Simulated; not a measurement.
Consider the cleavage of the Zn–B bond: `[BH2][Zn][F]` + HCl → `[F][Zn][Cl]` + BH₃.

Computed with an electronic-structure code on PBE0-D4/def2-TZVP structures; ΔE is electronic, products minus reactants. CCSD(T)/CBS adds triple-zeta CCSD(T) − MP2 to the extrapolated MP2 energy (def2 sets, frozen cores). This one scheme is used for every species. DFT in def2-TZVPP. Scalar relativity is left out up to krypton.

CCSD(T)/CBS gives -29.9 kcal/mol.

Q: Another level gave -28.9 kcal/mol. Which?
A. ωB97M-V/def2-TZVPP
B. MP2/def2-TZVPP
C. BLYP-D4/def2-TZVPP
D. HF/def2-TZVPP

A: B. MP2/def2-TZVPP -28.9, ωB97M-V -27.3, BLYP-D4 -24.2, HF/def2-TZVPP -37.8 kcal/mol.

Largest T1 diagnostic among the species: 0.016.

From BLYP to BHLYP (50 % exact exchange), in def2-TZVPP and without D4, ΔE moves by −6.7 kcal/mol. Leaving LDA and LC-ωPBE aside and taking each functional with its dispersion term where it has one, the values, not all of them listed here, spread over 7.9 kcal/mol, from BHLYP-D4 to PBE-D4. LDA lies +1.9 kcal/mol from PBE without D4.

Wall times of runs on species here (2 to 5 atoms): CCSD(T)/def2-TZVPP single point (2 runs), 0.25 to 0.85 s each on 2 threads; PBE0-D4/def2-TZVP vibrational analysis (4 runs), 1.5 to 37 s each on 2 to 4 threads. They ran on Arm Neoverse V1 or Arm Neoverse V2 (where recorded). Some hosts were shared, and the program was a development build.
